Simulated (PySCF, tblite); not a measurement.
Isomers of C7H13FOSi, one GFN2-xTB conformer each. Single-point energies are computed at PBE0/pcSseg-1 (PySCF, gas phase, no added dispersion term), electronic only.

```
                            SMILES  GFN2-xTB relative energy (kcal/mol)
        C=CC(=O)[Si@@H](F)C(C)(C)C                                 12.3
C[C@@H]1C[C@]12COC[C@@H](F)[SiH2]2                                 28.8
           C=C(C)/C=C(\C)O[SiH2]CF                                 10.3
  CC(C)[C@@H]1C[C@]1([SiH3])C(=O)F                                 14.2
       CC(C)(C)/C([SiH3])=C\C(=O)F                                 25.2
            O[SiH2]/C(=C\C1CC1)CCF                                  9.9
           C=C(C)/C=C(\CCF)[SiH2]O                                 12.1
       C/C(C(=O)F)=C(\[SiH3])C(C)C                                 22.2
 C[C@@]1(C(=O)F)CC[C@@H]([SiH3])C1                                  0.0
```

Conformers: `[CH2:1]=[CH:2][C:3](=[O:4])[Si@@H:5]([F:6])[C:7]([CH3:8])([CH3:9])[CH3:10]` with C1–C2–C3–O4 -172°, C2–C3–Si5–F6 47°; `[CH3:1][C@@H:2]1[CH2:3][C@:4]12[CH2:5][O:6][CH2:7][C@@H:8]([F:9])[SiH2:10]2` with C1–C2–C3–C4 -112°, C2–C3–C4–C5 110°, C3–C4–C5–O6 -160°, C4–C5–O6–C7 -73°; `[CH2:1]=[C:2]([CH3:3])/[CH:4]=[C:5](\[CH3:6])[O:7][SiH2:8][CH2:9][F:10]` with C1–C2–C4–C5 -177°, C4–C5–O7–Si8 4°, C5–O7–Si8–C9 66°, O7–Si8–C9–F10 169°; `[CH3:1][CH:2]([CH3:3])[C@@H:4]1[CH2:5][C@:6]1([SiH3:7])[C:8](=[O:9])[F:10]` with C1–C2–C4–C5 147°, C5–C6–C8–O9 164°; `[CH3:1][C:2]([CH3:3])([CH3:4])/[C:5]([SiH3:6])=[CH:7]\[C:8](=[O:9])[F:10]` with C5–C7–C8–O9 10°; `[OH:1][SiH2:2]/[C:3](=[CH:4]\[CH:5]1[CH2:6][CH2:7]1)[CH2:8][CH2:9][F:10]` with H–O1–Si2–C3 -55°, O1–Si2–C3–C4 -81°, C3–C4–C5–C6 151°, Si2–C3–C8–C9 -85°, C3–C8–C9–F10 63°; `[CH2:1]=[C:2]([CH3:3])/[CH:4]=[C:5](\[CH2:6][CH2:7][F:8])[SiH2:9][OH:10]` with C1–C2–C4–C5 48°, C4–C5–C6–C7 -105°, C5–C6–C7–F8 -76°, C4–C5–Si9–O10 -168°, C5–Si9–O10–H -59°; `[CH3:1]/[C:2]([C:3](=[O:4])[F:5])=[C:6](\[SiH3:7])[CH:8]([CH3:9])[CH3:10]` with C1–C2–C3–O4 165°, C2–C6–C8–C9 -112°; `[CH3:1][C@@:2]1([C:3](=[O:4])[F:5])[CH2:6][CH2:7][C@@H:8]([SiH3:9])[CH2:10]1` with C1–C2–C3–O4 -122°, C1–C2–C6–C7 121°, C2–C6–C7–C8 26°, C6–C7–C8–Si9 -165°, C7–C8–C10–C2 40°.

Q: What does PBE0/pcSseg-1 give for the same structures?

A: 
```json
{"SMILES": "C=CC(=O)[Si@@H](F)C(C)(C)C", "PBE0/pcSseg-1 E (Eh)": "-738.47343", "PBE0/pcSseg-1 (kcal/mol)": "0.0", "GFN2-xTB (kcal/mol)": "12.3", "point group": "C1"}
{"SMILES": "C[C@@]1(C(=O)F)CC[C@@H]([SiH3])C1", "PBE0/pcSseg-1 E (Eh)": "-738.45932", "PBE0/pcSseg-1 (kcal/mol)": "8.9", "GFN2-xTB (kcal/mol)": "0.0", "point group": "C1"}
{"SMILES": "C=C(C)/C=C(\\CCF)[SiH2]O", "PBE0/pcSseg-1 E (Eh)": "-738.43373", "PBE0/pcSseg-1 (kcal/mol)": "24.9", "GFN2-xTB (kcal/mol)": "12.1", "point group": "C1"}
{"SMILES": "CC(C)[C@@H]1C[C@]1([SiH3])C(=O)F", "PBE0/pcSseg-1 E (Eh)": "-738.43356", "PBE0/pcSseg-1 (kcal/mol)": "25.0", "GFN2-xTB (kcal/mol)": "14.2", "point group": "C1"}
{"SMILES": "C/C(C(=O)F)=C(\\[SiH3])C(C)C", "PBE0/pcSseg-1 E (Eh)": "-738.42941", "PBE0/pcSseg-1 (kcal/mol)": "27.6", "GFN2-xTB (kcal/mol)": "22.2", "point group": "C1"}
{"SMILES": "O[SiH2]/C(=C\\C1CC1)CCF", "PBE0/pcSseg-1 E (Eh)": "-738.42910", "PBE0/pcSseg-1 (kcal/mol)": "27.8", "GFN2-xTB (kcal/mol)": "9.9", "point group": "C1"}
{"SMILES": "CC(C)(C)/C([SiH3])=C\\C(=O)F", "PBE0/pcSseg-1 E (Eh)": "-738.42439", "PBE0/pcSseg-1 (kcal/mol)": "30.8", "GFN2-xTB (kcal/mol)": "25.2", "point group": "C1"}
{"SMILES": "C=C(C)/C=C(\\C)O[SiH2]CF", "PBE0/pcSseg-1 E (Eh)": "-738.41440", "PBE0/pcSseg-1 (kcal/mol)": "37.0", "GFN2-xTB (kcal/mol)": "10.3", "point group": "C1"}
{"SMILES": "C[C@@H]1C[C@]12COC[C@@H](F)[SiH2]2", "PBE0/pcSseg-1 E (Eh)": "-738.39614", "PBE0/pcSseg-1 (kcal/mol)": "48.5", "GFN2-xTB (kcal/mol)": "28.8", "point group": "C1"}
```

GFN2-xTB puts C[C@@]1(C(=O)F)CC[C@@H]([SiH3])C1 lowest instead; measured from each level's own lowest isomer, the values differ by up to 26.7 kcal/mol (C=C(C)/C=C(\C)O[SiH2]CF: 10.3 against 37.0). As drawn, the lowest has a C=O bond, an Si–F bond and a C=C bond outside aromatic rings, which the highest lacks; the highest has a three-membered ring, which the lowest lacks. Neighbours under 2.5 kcal/mol apart (C=C(C)/C=C(\CCF)[SiH2]O and CC(C)[C@@H]1C[C@]1([SiH3])C(=O)F; C/C(C(=O)F)=C(\[SiH3])C(C)C and O[SiH2]/C(=C\C1CC1)CCF) can change places with a better method, another conformer or zero-point energy.

Q: Which frontier levels, dipoles and rotational constants go with these structures?

A: 
```tsv
SMILES	HOMO (eV, PBE0/pcSseg-1)	LUMO (eV)	dipole (D)	A, B, C (MHz)
C=CC(=O)[Si@@H](F)C(C)(C)C	-7.05	-2.18	1.59	1833, 789.2, 648.1
C[C@@]1(C(=O)F)CC[C@@H]([SiH3])C1	-8.56	-0.32	2.85	2114, 659.1, 614.0
C=C(C)/C=C(\CCF)[SiH2]O	-6.96	-0.90	2.92	1655, 680.8, 514.7
CC(C)[C@@H]1C[C@]1([SiH3])C(=O)F	-8.41	-0.55	3.37	1481, 846.7, 723.0
C/C(C(=O)F)=C(\[SiH3])C(C)C	-7.86	-2.00	2.96	1452, 834.9, 607.3
O[SiH2]/C(=C\C1CC1)CCF	-6.90	-0.48	3.09	1559, 668.9, 555.8
CC(C)(C)/C([SiH3])=C\C(=O)F	-8.30	-2.30	3.43	1450, 832.0, 605.0
C=C(C)/C=C(\C)O[SiH2]CF	-6.12	-0.52	2.38	1767, 525.9, 437.5
C[C@@H]1C[C@]12COC[C@@H](F)[SiH2]2	-7.42	0.60	2.18	1985, 793.7, 667.0
```

Q: What happens when harmonic zero-point energies from GFN2-xTB frequencies are added?

A: 
```csv
SMILES,ZPE (kcal/mol),electronic (kcal/mol),with ZPE (kcal/mol)
C=CC(=O)[Si@@H](F)C(C)(C)C,114.5,0.0,0.0
C[C@@]1(C(=O)F)CC[C@@H]([SiH3])C1,114.0,8.9,8.4
C=C(C)/C=C(\CCF)[SiH2]O,112.8,24.9,23.2
CC(C)[C@@H]1C[C@]1([SiH3])C(=O)F,112.7,25.0,23.3
C/C(C(=O)F)=C(\[SiH3])C(C)C,112.0,27.6,25.1
O[SiH2]/C(=C\C1CC1)CCF,114.0,27.8,27.3
CC(C)(C)/C([SiH3])=C\C(=O)F,112.2,30.8,28.5
C=C(C)/C=C(\C)O[SiH2]CF,112.4,37.0,35.0
C[C@@H]1C[C@]12COC[C@@H](F)[SiH2]2,115.3,48.5,49.3
```

The zero-point energies span 3.3 kcal/mol. The order is unchanged.

Wall times with 23 atoms in the input: PBE0/pcSseg-1 NMR shielding in PySCF (9 runs), 46 s to 3.4 min each. They ran on one thread of various Arm Neoverse and Intel Xeon processors. The hosts were shared with other jobs.
